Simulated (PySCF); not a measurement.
Geometry:
```tsv
atom	x (Å)	y (Å)	z (Å)
C1	-0.559	2.458	1.005
C2	-0.474	1.454	0.321
Si3	-0.242	-0.071	-0.680
C4	-1.443	-1.332	-0.120
C5	-2.249	-2.160	0.260
N6	1.369	-0.729	-0.500
C7	2.276	-0.251	0.236
H8	-0.646	3.346	1.607
H9	-0.458	0.234	-2.117
H10	-2.962	-2.893	0.593
H11	3.268	-0.738	0.282
H12	2.159	0.655	0.869
```

Geometry: PBE0-D3(BJ)/def2-SVP; GIAO shifts from PySCF, gas phase, non-relativistic, averaged over equivalent atoms.

At PBE0/def2-SVP (127 basis functions, 11 s wall time on 1 thread of an Arm Neoverse V1, shared host):
```tsv
atoms	δ (ppm)
C7	168.4
C1/C5	96.2
C2/C4	76.9
Si3	-73.1
N6	380.8
H12	8.49
H11	8.38
H9	5.12
H8/H10	2.19
```

Chemical shifts δ = σref − σ; 13C (193.72 ppm) and 29Si (407.17 ppm) and 1H (31.34 ppm) against TMS; NH3 for 15N (269.84 ppm), all at this level.

Predict the values at PBE/pcSseg-1 on the same geometry.

Answers


```
 atoms  δ at PBE/pcSseg-1  change
    C7              177.6    +9.2
 C1/C5              101.0    +4.8
 C2/C4               81.5    +4.6
   Si3              -69.5    +3.6
    N6              409.3   +28.5
   H12               8.84   +0.35
   H11               8.73   +0.35
    H9               5.33   +0.21
H8/H10               2.34   +0.15
```

Referencing at the same level of theory: 13C (σref 180.03), 29Si (σref 334.61), 1H (σref 31.20) against TMS; 15N (σref 265.06) vs NH3.

The largest change is at N6 (imine nitrogen). Cost: 151 basis functions, 21 s wall time on 1 thread of an Arm Neoverse V1, shared host. The order of the carbon signals is the same at both levels.

Experimental scales use liquid or dissolved standards, which lie at an offset from isolated NH3 (liquid NH3: subtract about 20 ppm). Unscaled 15N shifts of sp2 nitrogen often come out too high even then, by a few to some tens of ppm.
